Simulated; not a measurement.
# Four-centre ligand exchange

Start structure (CH$_{7}$BO$_{2}$, singlet), relaxed at PBE0-D4/def2-TZVP:

```csv
atom,x (Å),y (Å),z (Å)
B1,-0.1608,0.8468,0.5992
O2,-0.3566,-0.4586,0.8872
C3,-1.1117,-1.2840,0.0297
H4,-0.7953,1.3841,-0.2712
H5,0.4787,1.4775,1.3962
H6,2.3281,0.3753,-0.1833
O7,1.6635,0.6413,-0.8250
H8,-1.7064,-0.6913,-0.6720
H9,-0.4413,-1.9347,-0.5381
H10,-1.7759,-1.9059,0.6336
H11,1.8776,1.5494,-1.0564
```

The step: CH₅BO ([BH2][O][CH3]) + H₂O → BH₃O ([BH2][OH]) + CH₄O ([CH3][OH]) (still joined by a long B–O bond); bonds formed: B1–O7, O2–H6; bonds broken: H6–O7; bonds weakened to dative contacts: B1–O2. Basis: def2-TZVPP and def2-QZVPP; cores frozen in the correlated methods. Extrapolation: Hartree–Fock as exp(−7.88 √X), correlation as X^−2.97. Energies below are by CCSD(T) at an estimated basis limit (MP2 extrapolated from triple and quadruple zeta, plus CCSD(T) − MP2 in triple zeta).

(1) What are the electronic barrier and the energy of the step, from the start structure to the end structure? (Judge from chemistry; the value comes from the calculation.)

The T1 diagnostic stays at or below 0.013.

## Answers

(1) The calculation gives: Barrier 15.01 kcal/mol; step energy -0.46 kcal/mol (downhill); reverse barrier, their difference, 15.47 kcal/mol. Barrier and step energy count from the start structure, the reverse barrier from the end structure.

The saddle point: One imaginary mode of 1189i cm⁻¹.
| pair | start (Å) | saddle (Å) | end (Å) |
| --- | --- | --- | --- |
| B1–O7 | 2.32 | 1.57 | 1.40 |
| O2–H6 | 3.01 | 1.24 | 0.96 |
| B1–O2 | 1.35 | 1.54 | 1.80 |
| H6–O7 | 0.96 | 1.20 | 2.43 |

Zero-point energy (harmonic, PBE0-D4): ZPE is 55.22 kcal/mol at the start and 54.74 kcal/mol at the saddle, so the barrier goes from 15.01 to 14.54 kcal/mol.

Labels in which every atom is bracketed show which atoms are joined, not bond orders.

For scale, one of the runs: CCSD(T)/def2-TZVPP, 222 basis functions, launched by `dft run in.yaml --threads 4 --pin off --events-out ev --progress --plain --max-ram 9574MiB`. Hardware: 4 CPU threads of an Arm Neoverse V1, shared host. Wall time 70 s; peak host memory 3.7 GiB.
